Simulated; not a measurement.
Harmonic frequencies (cm⁻¹) at PBE0-D4/def2-TZVP from the program: 24, 42, 104, 172, 188, 220, 267, 307, 361, 478, 504, 566, 586, 722, 781, 808, 830, 839, 879, 914, 936, 986, 2252, 2266, 2270, 3916, 3922.

Each molecule was computed in one conformer, which needn't be the lowest.

Task: Which molecule is it?
A. `O[SiH2][SiH](O)F`
B. `O[SiH](O)S[SiH2]Cl`
C. `C[N]([GeH3])[SiH2]F`
D. `O[SiH](F)[S][GeH3]`

Result: B.

Wall-clock times of runs on species here: PBE0-D4/def2-TZVP vibrational analysis (4 runs), 84 s to 2.3 min each. They ran on 2 to 4 threads of Intel Xeon at 2.8 GHz (where recorded), plus one NVIDIA H100 GPU for 2 of the runs. Some shared hosts and GPUs; development build.
